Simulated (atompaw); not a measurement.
What the settings do to the PAW (atompaw) potential of Np (Z = 93)

Base potential:

atompaw 4.2.0.5 input, output lines left out:

```
Np 93
GGA-PBESOL scalarrelativistic loggrid 2001 logderivrange -2 5 176
7 7 6 5 0 0
7 0 1.5
7 1 0
6 2 1.5
5 3 4
0 0 0
c
c
c
c
c
c
v
c
c
c
c
c
v
c
c
c
v
c
v
3
3.00 2.90 2.30 2.05
y
3.5
n
y
1.45
n
y
3.75
n
y
0.05
n
custom polynom2 7 10 vanderbiltortho gaussian
4 -0.5 troulliermartins
3.00
3.00
3.00
3.00
3.00
3.00
3.00
3.00
```

All-electron outer shells of the reference configuration (PBEsol, scalar-relativistic, ld1.x):

| shell | level (eV) | outermost node (bohr) | outermost maximum (bohr) |
| --- | --- | --- | --- |
| 6s | -49.56 | 0.76 | 1.32 |
| 6p | -23.60 | 0.87 | 1.58 |
| 7s | -4.17 | 1.71 | 3.42 |
| 5f | -3.86 | 0.43 | 1.02 |
| 6d | -2.05 | 1.05 | 2.38 |
| 7p | -1.05 | 2.18 | 4.98 |

Cutoffs, loose and tight: the cutoffs (Ry, on a coarse ladder) from which the occupation-weighted sum of valence levels, in a spherical-Bessel basis at the reference potential, stays within 10 and 1 mRy of its value at 400 Ry. They see the waves, projectors and local potential, not the compensation charge or the core. A dash means not determined.

A true bound ghost makes a file unfit for plane-wave use even where its test errors are small: the radial tests pick states by their node count and pass the ghost by.

| change | outcome | cutoff, loose | cutoff, tight | bound ghosts |
| --- | --- | --- | --- | --- |
| base | generated | 18 Ry | 40 Ry | s, p |
| local potential troulliermartins scheme with l = 4 at -0.5 Ry, radius 2.68 bohr | generated | 18 Ry | 40 Ry | s, p |
| augmentation gaussian compensation charge, radius 1.84 bohr; PAW radius 3.00 bohr; waves and projectors: custom polynom2 7 10 vanderbiltortho | generated | 18 Ry | 40 Ry | s, p |
| reference 5f4 6d1 7s2 7p0 | generated | 18 Ry | 40 Ry | s, p |
| wave 6d channel at 3.75 Ry: rc 3.00 bohr becomes 6d channel at 3.75 Ry: rc 2.38 bohr | generated | 18 Ry | 40 Ry | s, p, d |
| core correction smooth core density matched at 2.00 bohr | generated | 18 Ry | 40 Ry | s, p |
| all radii scaled by about 1.21 (s 3.64, p 3.64, d 3.64, f 3.64 bohr); local potential troulliermartins scheme with l = 4 at -0.5 Ry, radius 2.80 bohr; augmentation gaussian compensation charge, radius 3.52 bohr; PAW radius 3.64 bohr; waves and projectors: custom polynom2 7 10 vanderbiltortho; core correction smooth core density matched at 2.48 bohr | generated | 10 Ry | 25 Ry | s, p |

(1) What comes out with this change to the base: core [Xe] 4f14 5d10, valence charge 15; reference 5f4 6s2 6p6 6d1 7s0 7p0; waves now 6s (bound): rc 2.40 bohr; 7s (bound): rc 2.30 bohr; 6p (bound): rc 2.15 bohr; 7p (bound): rc 2.60 bohr; 6d (bound): rc 2.85 bohr; 6d channel at 3.4 Ry: rc 2.85 bohr; 5f (bound): rc 1.95 bohr; 5f channel at 1.65 Ry: rc 1.95 bohr; local potential troulliermartins scheme with l = 4 at -0.5 Ry, radius 2.85 bohr; core correction smooth core density matched at 2.55 bohr; augmentation gaussian compensation charge, radius 2.20 bohr; PAW radius 2.85 bohr; waves and projectors: custom polynom2 7 10 vanderbiltortho?

Results:

(1) outcome: generated; cutoff, loose: 35 Ry; cutoff, tight: 160 Ry; bound ghosts: s.

Time and hardware: 8 timed runs behind this needed 8.5 to 10 s of wall time each (median 10 s), on one thread (processor not recorded).
